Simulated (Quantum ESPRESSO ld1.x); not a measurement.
The numbers below are computed, except where a source is named.
Fr XXXV, 53 electrons, occupied as [Kr] 4d10 4f7. Code: ld1.x of Quantum ESPRESSO 7.5. Model: non-relativistic Kohn-Sham, LDA (Slater exchange, VWN5 correlation), spin-unpolarised, spherical densities, point nucleus; relativity is left out, which matters for an element this heavy.

Unscreened Slater integrals over Kohn-Sham orbitals (hartree).

F0(4f,4f): 2.6307
F2(4f,4f): 1.3939
F4(4f,4f): 0.90965
F6(4f,4f): 0.66552
F0(4f,4d): 2.5090
F2(4f,4d): 1.2524
F4(4f,4d): 0.81268
G1(4f,4d): 1.3018
G3(4f,4d): 0.89131
G5(4f,4d): 0.65276
F0(4f,4p): 2.4757
F2(4f,4p): 1.2394
G2(4f,4p): 0.96415
G4(4f,4p): 0.70962
F0(4f,4s): 2.4681
G3(4f,4s): 0.80166
F0(4f,3d): 3.2881
F2(4f,3d): 1.0708
F4(4f,3d): 0.57053
G1(4f,3d): 0.94406
G3(4f,3d): 0.56145
G5(4f,3d): 0.39016
F0(4d,4d): 2.4414
F2(4d,4d): 1.2513
F4(4d,4d): 0.84982
F0(4d,4p): 2.4108
F2(4d,4p): 1.2417
G1(4d,4p): 1.5242
G3(4d,4p): 0.98015
F0(4d,4s): 2.4027
G2(4d,4s): 1.1671
F0(4d,3d): 3.1469
F2(4d,3d): 0.88997
F4(4d,3d): 0.43945
G0(4d,3d): 0.27373
G2(4d,3d): 0.34912
G4(4d,3d): 0.27578
F0(4p,4p): 2.3883
F2(4p,4p): 1.2537
F0(4p,4s): 2.3807
G1(4p,4s): 1.6123
F0(4p,3d): 3.0555
F2(4p,3d): 0.82159
G1(4p,3d): 0.26101
G3(4p,3d): 0.26146
F0(4s,4s): 2.3745
F0(4s,3d): 3.0241
G2(4s,3d): 0.24830
F0(3d,3d): 6.0394
F2(3d,3d): 3.1041
F4(3d,3d): 2.0033

Derived for the open shells (J is the average intra-shell exchange parameter used in DFT+U). 4f: F4/F2 = 0.653, F6/F2 = 0.477, J = (286 F2 + 195 F4 + 250 F6)/6435 = 0.1154 hartree.

The run behind this took 1.6 s of wall time on one thread (processor not recorded).
